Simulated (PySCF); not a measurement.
**Simulated characterisation data**

PySCF 2.14.0 with density-fitted response routines calculation with shieldings: GIAO PBE0/pcSseg-1, PBE0-D3(BJ)/def2-SVP structure and spin–spin couplings from B3LYP/pcJ-1 (spin–dipole term left out of most H,H and C,H couplings); one averaged value for each set of equivalent atoms, non-relativistic, gas phase, a single conformation.

Shifts are taken against calculated references (same method and geometry level): ¹H (σ = 31.27 ppm), ¹³C (σ = 184.41 ppm) vs TMS. Multiplet labels drop J under 1 Hz and among equivalent protons, and merge close values. Unscaled 3J(H,H) run several per cent high. Where no couplings were computed, multiplicities follow the n + 1 count of equivalent neighbours, and m marks all less simple cases (inequivalent or close neighbours, rings, F or P nearby). One-bond C–F couplings are unscaled and too large by tens of Hz. Shifts are as computed. Against solution values, carbons near 30 ppm lie about +2 ppm off and those near 130 ppm about +5 ppm. Of 1211 compounds with measured shifts, 218 miss one by over three times the rms of a fit or turn the order of signals round; such compounds aren't used in these exercises.

Compound 1 (C6H7NO2S). ¹H NMR (500 MHz, computed): δ 9.23 (s, 1H), 8.99 (d, 1H), 8.26 (d, 1H), 7.41 (m, 1H), 2.65 (s, 3H). ¹³C{¹H} NMR (computed): δ 159.8 (CH), 155.5 (CH), 143.3 (C), 141.1 (CH), 128.1 (CH), 49.7 (CH3). Structure: SMILES CS(=O)(=O)C1=CC=CN=C1.

Compound 2 (C4H5F). ¹H NMR (500 MHz, computed): δ 6.48 (m, 1H), 6.45 (m, 1H), 5.23 (m, 1H), 2.82 (m, 1H), 2.77 (m, 1H). ¹³C{¹H} NMR (computed): δ 148.4 (d, J = 16.9 Hz), 148.3 (d, J = 18.7 Hz), 87.6 (d, J = 279.8 Hz), 42.5 (d, J = 19.6 Hz). Structure: `[C@H]1(F)C=CC1`.

Wall time of the runs: B3LYP/pcJ-1 indirect spin-spin coupling (10 atoms), 15 s; PBE0/pcSseg-1 NMR shielding (2 runs, 10 to 17 atoms), 6.4 to 66 s each. They ran on one thread (processor not recorded). This isn't a like-for-like benchmark.
